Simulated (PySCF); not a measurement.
Ga(Cp) (C5H5Ga), SMILES [Ga+].c1c[cH-]cc1 (of its parts, which are bonded in the computed structure), neutral, multiplicity 1.

Geometry: ωB97X-D3(BJ)/def2-SVP. The isomer is the one that the SMILES or the coordinates give; other isomers of the formula were not compared.

Computed with C-PCM-PBE0/def2-SVP run with PySCF 2.14.0.

The values are the electrostatic part of the solvation free energy, E(continuum) − E(gas) at the gas-phase geometry, in a cavity of scaled van der Waals radii (PySCF's table); cavitation and dispersion terms are not included. A continuum can't describe solvent molecules that bind to the metal. In vacuum the orbital gap is 6.52 eV. The dipole moment in vacuum is 0.55 D.

| solvent | ε | ΔG(elec) (kcal/mol) | dipole (D) | gap (eV) |
|---|---|---|---|---|
| water | 78.36 | -2.1 | 1.01 | 6.60 |
| ethylethanoate | 5.99 | -1.7 | 0.91 | 6.58 |
| chloroform | 4.71 | -1.6 | 0.88 | 6.57 |
